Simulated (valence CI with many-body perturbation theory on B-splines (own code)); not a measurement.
Values are calculated unless marked as measured or tabulated.
# Hyperfine factors and g values of Bk⁹¹⁺

Method: valence CI with perturbative core correlation (CI+MBPT): four valence electrons over a frozen Dirac-Fock core [He], a basis of 11 s, 11 p, 9 d, 7 f, 5 g, 2 h, 1 i functions for each j, with the one-electron correlation potential Σ1, the two-electron term Σ2, the three-electron term Σ3, Breit, model QED; selected CI, second order for the rest (own B-spline code, finite nucleus).

The last digits are not significant, and no measured levels were compared; by estimate large intervals hold to a few tenths of a per cent, small ones and those within an open d or f shell to about a per cent. Among the levels kept, up to 280 cm⁻¹ of a level comes from second order outside the variational space, and about a tenth of that is noise between levels of different J, which matters for small intervals.

A/g_I is the dipole constant over the nuclear g factor μ/I (μ in nuclear magnetons, uniformly magnetised nucleus), B/Q the quadrupole constant per barn. Both hold the static response of the core; the bare values leave it out. Large factors of s and p1/2 electrons are usually good to 5 to 10 %; those of open d and f shells near neutrality can be off by tens of per cent, and small factors of p3/2, d and f electrons come from cancelling terms and can be off by a factor of two or in sign, in half-filled shells by more. B is blank for J = 1/2, where it vanishes, and for nearly pure S terms. Energies count from the lowest level. Levels with J = 0 are left out.

Levels are named by their leading jj configuration (3d3/2^4 stands for four electrons in 3d with j = 3/2), which in mixed levels can hold well under half, so a name can repeat and another be missing. Letters in brackets count levels of one name in rising energy.

```csv
Level,E (× 10³ cm⁻¹),g,A/g_I (MHz),A/g_I bare,B/Q (MHz/b),B/Q bare
(2s^2 2p1/2 2p3/2) J=1,41943,1.445,-6010000,-5940000,2170000,2170000
(2s^2 2p1/2 2p3/2) J=2,42066,1.097,1.01e+07,1.02e+07,4230000,4230000
(2s 2p1/2^2 2p3/2) J=2,45849,1.441,2.55e+07,2.53e+07,4260000,4260000
(2s 2p1/2^2 2p3/2) J=1,46898,1.102,-2.15e+07,-2.11e+07,2300000,2300000
(2s^2 2p3/2^2) J=2,84507,1.267,2080000,2120000,107000,107000
(2s 2p1/2 2p3/2^2) J=2 [a],87530,1.522,1.71e+07,1.69e+07,329000,329000
(2s 2p1/2 2p3/2^2) J=3,87894,1.260,2.32e+07,2.30e+07,-8790,-8850
(2s 2p1/2 2p3/2^2) J=1 [a],89047,1.283,-2.80e+07,-2.76e+07,-845000,-846000
(2s 2p1/2 2p3/2^2) J=2 [b],89071,1.012,-2450000,-2300000,-232000,-232000
(2s 2p1/2 2p3/2^2) J=1 [b],89132,1.242,6.37e+07,6.32e+07,572000,572000
(2p1/2^2 2p3/2^2) J=2,93200,1.272,1960000,2050000,105000,105000
(2s 2p3/2^3) J=2,130830,1.419,2.58e+07,2.56e+07,-4390000,-4400000
(2s 2p3/2^3) J=1,131870,1.117,-2.17e+07,-2.14e+07,-2030000,-2040000
(2p1/2 2p3/2^3) J=1,135470,1.445,-6180000,-6030000,-2160000,-2170000
(2p1/2 2p3/2^3) J=2,135590,1.092,1.01e+07,1.02e+07,-4440000,-4440000
(2s^2 2p1/2 3s) J=1,164070,1.267,3.13e+07,3.12e+07,-21900,-22000
(2s^2 2p1/2 3p1/2) J=1,165130,0.599,2.26e+07,2.26e+07,-4920,-4920
(2s 2p1/2^2 3s) J=1,167710,1.949,6.21e+07,6.16e+07,4760,4770
(2s 2p1/2^2 3p1/2) J=1,168920,1.282,5.34e+07,5.30e+07,-8660,-8660
(2s^2 2p1/2 3p3/2) J=2,177810,1.122,9120000,9120000,1380000,1390000
(2s^2 2p1/2 3p3/2) J=1,177830,1.490,-7810000,-7770000,699000,699000
(2s^2 2p1/2 3d3/2) J=2,178540,0.720,8940000,8920000,271000,273000
(2s^2 2p1/2 3d3/2) J=1,178780,0.822,-8190000,-8170000,131000,131000
(2s 2p1/2^2 3p3/2) J=2,181410,1.393,1.35e+07,1.34e+07,971000,973000
(2s^2 2p1/2 3d5/2) J=3,181580,1.074,5880000,5860000,258000,259000
(2s 2p1/2^2 3p3/2) J=1,181590,1.147,-2.33e+07,-2.31e+07,704000,704000
(2s^2 2p1/2 3d5/2) J=2,181660,1.346,5500000,5430000,629000,631000
(2s 2p1/2^2 3d3/2) J=1,182240,0.479,-2.37e+07,-2.34e+07,128000,129000
(2s 2p1/2^2 3d3/2) J=2,182280,1.068,2.43e+07,2.41e+07,251000,252000
(2s 2p1/2^2 3d5/2) J=3,185180,1.302,1.62e+07,1.60e+07,252000,254000
(2s 2p1/2^2 3d5/2) J=2,185360,1.042,-1.59e+07,-1.57e+07,203000,204000
```

The calculation behind this needed 3.6 min on one thread of Arm Neoverse V1. The host was shared with other jobs, which can slow a run.
